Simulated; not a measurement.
Reactions of C₂H₈F₂N₂Si (`CN[Si](F)(F)NC`).

Gas-phase electronic energies from the program, PBE0-D4/def2-TZVP geometries. CCSD(T)/CBS adds triple-zeta CCSD(T) − MP2 to the extrapolated MP2 energy (def2 sets, frozen cores). This one scheme is used for every species, atoms too. DFT in def2-TZVPP. B3LYP here is the variant with VWN-RPA as its local correlation; programs differ in this. No spin–orbit coupling; open shells (•) take unrestricted orbitals. Spin–orbit coupling would lower the free atoms: a little for C, F, Si. Elements past krypton have def2 core potentials. Bonds to Ge, Te are less sure, by a few kJ/mol each and by 10 to 20 or more in all where they break to atoms, as the def2 sets lack core-valence functions. Scalar relativity is left out up to krypton. One conformer a species, not always the lowest.

```csv
reaction,MP2/CBS(def2) (eV),B3LYP-D4 (eV),B2PLYP (eV),CCSD/CBS(def2) (eV)
`CN[Si](F)(F)NC` + `COCOC` → `CN[Si](F)(F)OC` + `CNCOC`,-0.44,-0.39,-0.41,-0.42
`CN[Si](F)(F)NC` → 2 C• + 2 F• + 8 H• + 2 N• + Si•,62.81,61.58,60.94,60.79
`CN[Si](F)(F)NC` → `[CH2]` (triplet) + `CN[Si](N)(F)F`,4.19,4.07,4.01,3.97
`CN[Si](F)(F)NC` → `F[Si]F` + `CNNC`,4.88,4.50,4.52,4.69
`CN[Si](F)(F)NC` + `OC1C=C1` → `CC1(O)C=C1` + `CN[Si](N)(F)F`,-0.66,-0.53,-0.58,-0.60
`CN[Si](F)(F)NC` + `[OH][GeH2][F]` → `CN[Si](F)(F)F` + `C[NH][GeH2][OH]`,-0.23,-0.11,-0.16,-0.22
`CN[Si](F)(F)NC` + `NC1C[SiH2]1` → `CN[Si](N)(F)F` + `CNC1C[SiH2]1`,-0.19,-0.13,-0.15,-0.16
`CN[Si](F)(F)NC` + NH₃ → `CN[Si](N)(F)F` + CH₃NH₂,0.04,0.05,0.01,0.02
`CN[Si](F)(F)NC` + H–F → `CN[Si](F)(F)F` + CH₃NH₂,-0.72,-0.75,-0.83,-0.78
`CN[Si](F)(F)NC` + `NC[TeH]` → `CN[Si](N)(F)F` + `CNC[TeH]`,-0.19,-0.12,-0.15,-0.16
```

Question: Give the CCSD(T)/CBS values in the same order. (Estimate.)

Answer: Computed: -0.41, 61.63, 4.09, 4.66, -0.62, -0.22, -0.16, 0.03, -0.75, -0.17 eV.

Largest T1 diagnostic: 0.015, for `F[Si]F`.

Wall-clock times of runs on species here (2 to 15 atoms): PBE0-D4/def2-TZVPP single point (20 runs), 0.15 to 6 s each on 2 to 4 threads, plus one NVIDIA H100 GPU for 2 of the runs; PBE0-D4/def2-TZVP vibrational analysis (16 runs), 1.2 s to 3.7 min each on 2 to 4 threads. They ran on various AMD EPYC, Arm Neoverse and Intel Xeon processors (where recorded). Some hosts and some GPUs were shared, so the times are rough. The program was a development build.
